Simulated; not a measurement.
The input (input.yaml):

```yaml
crystal:
  lattice:
    - [11.518769, 0.0, 0.0]
    - [3.83959, 6.650365, 0.0]
    - [0.0, 0.0, 18.868765]
  atoms:
    - { symbol: H, position: [0.11111112, 0.16666666, 0.05299764] }
    - { symbol: H, position: [0.44444446, 0.16666666, 0.05299764] }
    - { symbol: H, position: [0.77777781, 0.16666666, 0.05299764] }
    - { symbol: H, position: [0.11111112, 0.66666663, 0.05299764] }
    - { symbol: H, position: [0.44444446, 0.66666663, 0.05299764] }
    - { symbol: H, position: [0.77777781, 0.66666663, 0.05299764] }
    - { symbol: Si, position: [0.11111112, 0.16666666, 0.1324941] }
    - { symbol: Si, position: [0.44444446, 0.16666666, 0.1324941] }
    - { symbol: Si, position: [0.77777781, 0.16666666, 0.1324941] }
    - { symbol: Si, position: [0.11111112, 0.66666663, 0.1324941] }
    - { symbol: Si, position: [0.44444446, 0.66666663, 0.1324941] }
    - { symbol: Si, position: [0.77777781, 0.66666663, 0.1324941] }
    - { symbol: Si, position: [-0.11111111, 0.33333332, 0.17403116] }
    - { symbol: Si, position: [0.22222223, 0.33333332, 0.17403116] }
    - { symbol: Si, position: [0.55555558, 0.33333332, 0.17403116] }
    - { symbol: Si, position: [-0.11111111, 0.83333329, 0.17403116] }
    - { symbol: Si, position: [0.22222223, 0.83333329, 0.17403116] }
    - { symbol: Si, position: [0.55555558, 0.83333329, 0.17403116] }
    - { symbol: Si, position: [-0.11111111, 0.33333332, 0.29864233] }
    - { symbol: Si, position: [0.22222223, 0.33333332, 0.29864233] }
    - { symbol: Si, position: [0.55555558, 0.33333332, 0.29864233] }
    - { symbol: Si, position: [-0.11111111, 0.83333329, 0.29864233] }
    - { symbol: Si, position: [0.22222223, 0.83333329, 0.29864233] }
    - { symbol: Si, position: [0.55555558, 0.83333329, 0.29864233] }
    - { symbol: Si, position: [0.0, 0.0, 0.34017939] }
    - { symbol: Si, position: [0.33333335, 0.0, 0.34017939] }
    - { symbol: Si, position: [0.66666669, 0.0, 0.34017939] }
    - { symbol: Si, position: [0.0, 0.49999997, 0.34017939] }
    - { symbol: Si, position: [0.33333335, 0.49999997, 0.34017939] }
    - { symbol: Si, position: [0.66666669, 0.49999997, 0.34017939] }
    - { symbol: H, position: [0.66666669, 0.0, 0.41702597] }
    - { symbol: H, position: [0.0, 0.49999997, 0.41702597] }
    - { symbol: H, position: [0.33333335, 0.49999997, 0.41702597] }
    - { symbol: H, position: [0.66666669, 0.49999997, 0.41702597] }
    - { symbol: B, position: [0.54292274, -0.31958906, 0.41490606], spin: 1.0 }
magnetization:
  spin_polarized: true
basis:
  ecutwfc: 420.0
kpoints:
  mp_grid: { grid: [2, 2, 1] }
hamiltonian:
  xc: pbe
  pseudopotentials: { kind: paw, paw: { folder: soft_1 } }
scf:
  occupations: { method: fermi_dirac, width: 0.02 }
  lower_state_search: "off"
relax:
  f_tol: 0.03
  max_steps: 60
  adjacent_minimum: "off"
  constraints: [{ sites: [0, 1, 2, 3, 4, 5, 6, 7, 8, 9, 10, 11] }]
```

Command:

```bash
$ dft run input.yaml --threads 4 --pin off --max-ram 10240MiB --backend cpu --events-out ev --progress --plain --runs-dir out
```

Hardware: 4 threads of Arm Neoverse V1, on a shared host.

Question: Roughly how long does this run take, and how much memory?

Answer: 8.6 min, with a peak of 3.2 GiB, for 19 ionic steps.
